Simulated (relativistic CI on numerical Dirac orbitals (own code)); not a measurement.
Electric-dipole transitions in Md⁸⁰⁺

Method of calculation: Dirac-Coulomb-Breit CI, orbitals from a KLI potential per configuration, model QED (radiative potential, 1s self-energy scaled to tabulated hydrogen-like ionisation energies), unscaled Slater integrals (own radial code, finite nucleus).

Configuration list (outside the closed core [Ne]): 3s2 3p6 3d3, 3s2 3p5 3d4, 3s 3p6 3d4, 3s2 3p6 3d2 4s, 3s2 3p6 3d2 4p, 3s2 3p6 3d2 4d, 3s2 3p5 3d3 4s, 3s2 3p6 3d2 4f, 3s2 3p5 3d3 4p, 3s2 3p6 3d 4s 4p, 3s 3p6 3d3 4s, 3s2 3p6 3d2 5s, 3s2 3p6 3d2 5p, 3s2 3p6 3d 4p 4d, 3s 3p6 3d3 4p, 3s2 3p6 3d2 5d, 3p6 3d4 4p, 3s2 3p6 3d2 5f, 3s2 3p6 3d2 6p, 3s2 3p6 3d2 6f, 3p6 3d5, 3p5 3d6, 3p5 3d5 4s, 3s2 3p6 3d 4s2, 3s2 3p6 4s2 4p, 3s2 3p6 4s2 4d, 3s2 3p6 3d 4s 4d, 3s2 3p6 4s 4p 4d, 3s2 3p6 4s 4d2, 3s2 3p5 3d 4s2 4d, 3s2 3p6 3d 4p2, 3s2 3p6 4s 4p2, 3s2 3p6 4p3, 3s2 3p6 4p2 4d, 3s2 3p5 3d 4s 4p2, 3p6 3d4 4s, 3p5 3d4 4s2, 3s 3p6 3d2 4s2, 3s 3p6 3d 4s2 4p, 3s 3p6 3d 4s2 4d. Double excitations out of closed p, d and f shells are left out; levels of such configurations are missing from the list, as are those of other unlisted configurations, and high levels can miss mixing partners. These lack a partner that the ground configuration has and come out too high: 3s2 3p5 3d3 4p.

| λ vac (Å) | Lower | Upper | A (s⁻¹) | gf | Branching (%) |
| --- | --- | --- | --- | --- | --- |
| 2.7135 | 3s2 3p6 3d3 2H_9/2 [4] | 3s2 3p5 3d3 4s 2H°_9/2 [336] | 7.88e+13 | 8.70e-01 | 72.1 |
| 2.7186 | 3s2 3p6 3d3 2H_9/2 [4] | 3s2 3p6 3d2 4p 2G°_7/2 [330] | 1.12e+14 | 9.93e-01 | 88.6 |
| 2.7209 | 3s2 3p6 3d3 2D_3/2 [1] | 3s2 3p5 3d3 4s 2F°_5/2 [282] | 1.46e+14 | 9.73e-01 | 99.7 |
| 2.7256 | 3s2 3p6 3d3 4F_5/2 [2] | 3s2 3p5 3d3 4s 4G°_7/2 [308] | 1.10e+14 | 9.83e-01 | 89.6 |
| 2.7272 | 3s2 3p6 3d3 2H_9/2 [4] | 3s2 3p5 3d3 4s 2H°_11/2 [317] | 1.19e+14 | 1.60e+00 | 99.7 |
| 5.8182 | 3s2 3p6 3d3 2G_7/2 [5] | 3s2 3p5 3d4 2D°_5/2 [146] | 3.97e+13 | 1.21e+00 | 40.1 |
| 5.8413 | 3s2 3p6 3d3 2H_9/2 [4] | 3s2 3p5 3d4 2F°_7/2 [144] | 6.24e+13 | 2.55e+00 | 64.4 |
| 5.8556 | 3s2 3p6 3d3 4F_9/2 [10] | 3s2 3p5 3d4 4D°_7/2 [166] | 3.16e+13 | 1.30e+00 | 41.1 |
| 5.8645 | 3s2 3p6 3d3 4F_7/2 [9] | 3s2 3p5 3d4 2F°_5/2 [162] | 4.34e+13 | 1.34e+00 | 62.4 |
| 5.8739 | 3s2 3p6 3d3 2H_11/2 [12] | 3s2 3p5 3d4 2G°_9/2 [167] | 5.33e+13 | 2.76e+00 | 96.5 |
| 5.8839 | 3s2 3p6 3d3 4F_9/2 [10] | 3s2 3p5 3d4 2G°_9/2 [161] | 2.62e+13 | 1.36e+00 | 40.5 |
| 5.8948 | 3s2 3p6 3d3 2F_7/2 [15] | 3s2 3p5 3d4 2F°_7/2 [172] | 4.78e+13 | 1.99e+00 | 66.3 |
| 5.8968 | 3s2 3p6 3d3 4P_5/2 [14] | 3s2 3p5 3d4 4D°_7/2 [166] | 4.08e+13 | 1.70e+00 | 53.0 |
| 5.9099 | 3s2 3p6 3d3 2H_11/2 [12] | 3s2 3p5 3d4 2H°_11/2 [163] | 5.98e+13 | 3.76e+00 | 75.9 |
| 5.9108 | 3s2 3p6 3d3 2D_3/2 [1] | 3s2 3p5 3d4 4D°_1/2 [137] | 8.45e+13 | 8.86e-01 | 99.9 |
| 5.9338 | 3s2 3p6 3d3 2D_5/2 [7] | 3s2 3p5 3d4 2D°_5/2 [146] | 4.40e+13 | 1.39e+00 | 44.5 |
| 5.9866 | 3s2 3p6 3d3 2G_7/2 [5] | 3s2 3p5 3d4 2G°_7/2 [142] | 2.35e+13 | 1.01e+00 | 57.8 |
| 5.9979 | 3s2 3p6 3d3 2H_9/2 [4] | 3s2 3p5 3d4 2H°_9/2 [140] | 3.29e+13 | 1.78e+00 | 82.9 |
| 6.1818 | 3s2 3p5 3d4 2K°_15/2 [43] | 3s 3p6 3d4 2I_13/2 [205] | 5.12e+13 | 4.11e+00 | 57.8 |
| 6.1898 | 3s2 3p5 3d4 2H°_11/2 [23] | 3s 3p6 3d4 2G_9/2 [168] | 5.34e+13 | 3.07e+00 | 60.1 |
| 14.943 | 3s2 3p6 3d3 2H_11/2 [12] | 3s2 3p5 3d4 2G°_9/2 [121] | 6.31e+12 | 2.11e+00 | 94.7 |
| 14.947 | 3s2 3p6 3d3 4F_5/2 [2] | 3s2 3p5 3d4 2D°_5/2 [72] | 3.41e+12 | 6.86e-01 | 74.6 |
| 15.020 | 3s2 3p6 3d3 2D_3/2 [1] | 3s2 3p5 3d4 2D°_3/2 [32] | 6.28e+12 | 8.50e-01 | 99.3 |
| 15.061 | 3s2 3p6 3d3 2G_7/2 [5] | 3s2 3p5 3d4 2F°_5/2 [77] | 5.10e+12 | 1.04e+00 | 88.3 |
| 15.082 | 3s2 3p6 3d3 2H_9/2 [4] | 3s2 3p5 3d4 2H°_9/2 [76] | 6.03e+12 | 2.06e+00 | 86.9 |
| 15.113 | 3s2 3p6 3d3 2D_5/2 [7] | 3s2 3p5 3d4 2D°_5/2 [83] | 6.22e+12 | 1.28e+00 | 90.5 |
| 15.133 | 3s2 3p6 3d3 2G_7/2 [5] | 3s2 3p5 3d4 2G°_7/2 [75] | 4.95e+12 | 1.36e+00 | 73.5 |
| 15.197 | 3s2 3p6 3d3 2D_3/2 [1] | 3s2 3p5 3d4 2F°_5/2 [31] | 5.65e+12 | 1.17e+00 | 99.1 |
| 15.318 | 3s2 3p6 3d3 4F_9/2 [10] | 3s2 3p5 3d4 2H°_9/2 [109] | 4.75e+12 | 1.67e+00 | 89.2 |
| 15.400 | 3s2 3p6 3d3 2H_11/2 [12] | 3s2 3p5 3d4 2H°_11/2 [112] | 4.78e+12 | 2.04e+00 | 92.7 |

Terms are leading LS components. Brackets give the number of a level in order of energy, since labels repeat. The list gives strong lines, with weight on those to low levels, without lines whose two gauges differ by over a factor of 2.5, among the lowest 400 of 3715 levels, so that lines to higher ones, which can be the strongest, are missing. Levels whose partners in the same complex of configurations lie outside the list can be far off, and so can their lines. Rates are taken at the computed energies, electric ones in the length gauge.

At this charge energies of transitions that change n are usually good to better than 1 %, and those within a shell (Δn = 0) to a few per cent.

LS names give the leading component of a level, which can be under half, so a name can repeat, a term be missing and a line seem to break the LS rules.

Cost: the calculation behind this took 4.6 s of wall time on one thread of Intel Xeon Platinum 8375C (Ice Lake). The host was shared with other jobs.
